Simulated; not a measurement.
Reaction (substitution at a C–Ge bond): `C=[C](S)[GeH3]` + CH₃OH → `C=C(S)OC` + GeH₄

Program: an electronic-structure code. Geometries: PBE0-D4/def2-TZVP. ΔE: electronic, gas phase. CBS: MP2 limit from def2 TZ/QZ plus the TZ coupled-cluster correction, frozen cores. This one scheme is used for every species. Functionals use def2-TZVPP. For Ge outer-core shells are correlated without core-valence functions, which leaves a few kJ/mol of doubt a bond. Scalar relativity is left out up to krypton. Each species was taken in one conformer, which may not be the lowest.

`C=[C](S)[GeH3]`:

Z-matrix (Å, degrees):
```
Ge
C 1 1.947
H 1 1.539 2 108.7
H 1 1.537 2 109.8 3 -118.6
H 1 1.536 2 108.8 3 120.2
S 2 1.758 1 118.2 3 55.0
C 2 1.332 1 121.4 3 -129.3
H 6 1.342 2 97.7 1 -22.7
H 7 1.087 2 122.4 1 -179.1
H 7 1.084 2 120.8 1 0.5
```

CH₃OH:

Cartesian coordinates in Å:
```
C 0.159 -0.238 0.211
O 0.054 0.711 -0.824
H 1.193 -0.586 0.223
H -0.491 -1.107 0.050
H -0.066 0.190 1.196
H -0.850 1.031 -0.855
```

`C=C(S)OC`:

Cartesian coordinates in Å:
```
C -0.020 -1.001 -1.075
C -0.680 -0.443 -0.059
S -2.327 -0.925 0.328
O -0.205 0.468 0.810
C 1.108 0.933 0.582
H -0.535 -1.684 -1.734
H 1.027 -0.808 -1.259
H -2.701 0.275 0.800
H 1.294 1.697 1.334
H 1.835 0.123 0.694
H 1.202 1.366 -0.419
```

GeH₄:

Cartesian coordinates in Å:
```
Ge 0.000 0.000 0.000
H -0.616 0.463 -1.327
H 1.481 -0.338 -0.215
H -0.742 -1.246 0.501
H -0.123 1.122 1.040
```

| level | ΔE (kcal/mol) |
| --- | --- |
| r2SCAN-D4 | 4.6 |
| MP2/CBS(def2) | 10.0 |

Question: What does CCSD(T)/CBS give? (An estimate is asked.)

Answer: the program gave: +8.9 kcal/mol. The listed levels differ from it by -4.3, 1.1 kcal/mol.

Largest T1 diagnostic among the species: 0.012.

From PBE to PBE0 (25 % exact exchange), in def2-TZVPP and without D4, ΔE moves by +0.7 kcal/mol. In def2-TZVPP, CCSD(T) changes the Hartree–Fock value by +1.6 kcal/mol (the triples alone add −0.2 kcal/mol) and MP2 changes it by +2.6 kcal/mol.

CCSD(T)/CBS has its own doubt, a few kJ/mol and more with outer-core shells, so smaller differences from it don't rank the levels.

Wall-clock times of runs on species here (5 to 11 atoms): PBE0-D4/def2-TZVPP single point (4 runs), 0.7 to 2.9 s each on 2 to 4 threads; r2SCAN-D4/def2-TZVPP single point (4 runs), 1.4 to 4.5 s each on 2 to 4 threads; PBE0-D4/def2-TZVP relaxation (4 runs), 2.5 to 32 s each on 2 to 4 threads; PBE0-D4/def2-TZVP vibrational analysis (2 runs), 17 to 29 s each on 2 threads; CCSD(T)/def2-TZVPP single point (4 runs), 2.8 s to 2.1 min each on 2 to 4 threads. The processor was Arm Neoverse V2 (where recorded). Some hosts were shared, and the program was a development build.
